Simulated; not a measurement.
Reactions of H$_{7}$NOSiSn (`N[SiH](O)[SnH3]`).

Gas-phase electronic energies from the program, PBE0-D4/def2-TZVP geometries. CCSD(T)/CBS adds triple-zeta CCSD(T) − MP2 to the extrapolated MP2 energy (def2 sets, frozen cores). This one scheme is used for every species. DFT in def2-TZVPP. No spin–orbit coupling; open shells (•) take unrestricted orbitals. def2 core potentials past Kr. For Sn outer-core shells are correlated without core-valence functions, which leaves a few kJ/mol of doubt a bond. One conformer a species, not always the lowest.

```json
{"reaction": "`N[SiH](O)[SnH3]` + CH₃NH₂ → `CN[SiH](N)O` + `[SnH4]`", "r2SCAN-D4 (kJ/mol)": "-59", "ωB97M-V (kJ/mol)": "-64"}
{"reaction": "`N[SiH](O)[SnH3]` + `C=O` → `O=C[SiH](O)[SnH3]` + NH₃", "r2SCAN-D4 (kJ/mol)": "74", "ωB97M-V (kJ/mol)": "82"}
{"reaction": "`N[SiH](O)[SnH3]` + `N[SiH](F)F` → `N[SiH](O)[Si](N)(F)F` + `[SnH4]`", "r2SCAN-D4 (kJ/mol)": "28", "ωB97M-V (kJ/mol)": "30"}
{"reaction": "`N[SiH](O)[SnH3]` → `[NH2][SnH3]` + `O[SiH]`", "r2SCAN-D4 (kJ/mol)": "295", "ωB97M-V (kJ/mol)": "270"}
{"reaction": "`N[SiH](O)[SnH3]` + SiH₄ → `N[SiH]([SiH3])[SnH3]` + H₂O", "r2SCAN-D4 (kJ/mol)": "99", "ωB97M-V (kJ/mol)": "108"}
{"reaction": "`N[SiH](O)[SnH3]` → `N[SiH]O`• + `[SnH3]`•", "r2SCAN-D4 (kJ/mol)": "267", "ωB97M-V (kJ/mol)": "291"}
{"reaction": "`N[SiH](O)[SnH3]` + HCl → `N[SiH](O)Cl` + `[SnH4]`", "r2SCAN-D4 (kJ/mol)": "-104", "ωB97M-V (kJ/mol)": "-107"}
```

Question: Give the CCSD(T)/CBS values in the same order. (Estimate.)

Answer: The calculation gave: -57, 80, 37, 275, 97, 301, -98 kJ/mol.

Largest T1 diagnostic: 0.016, for `O[SiH]`.

Wall-clock times of runs on species here (2 to 13 atoms): PBE0-D4/def2-TZVPP single point (18 runs), 0.2 to 4.1 s each on 2 to 4 threads, plus one NVIDIA H100 GPU for one of the runs; PBE0-D4/def2-TZVP vibrational analysis (14 runs), 0.8 s to 2.2 min each on 2 to 4 threads. They ran on various AMD EPYC, Arm Neoverse and Intel Xeon processors (where recorded). Some hosts and some GPUs were shared, and the program was a development build.
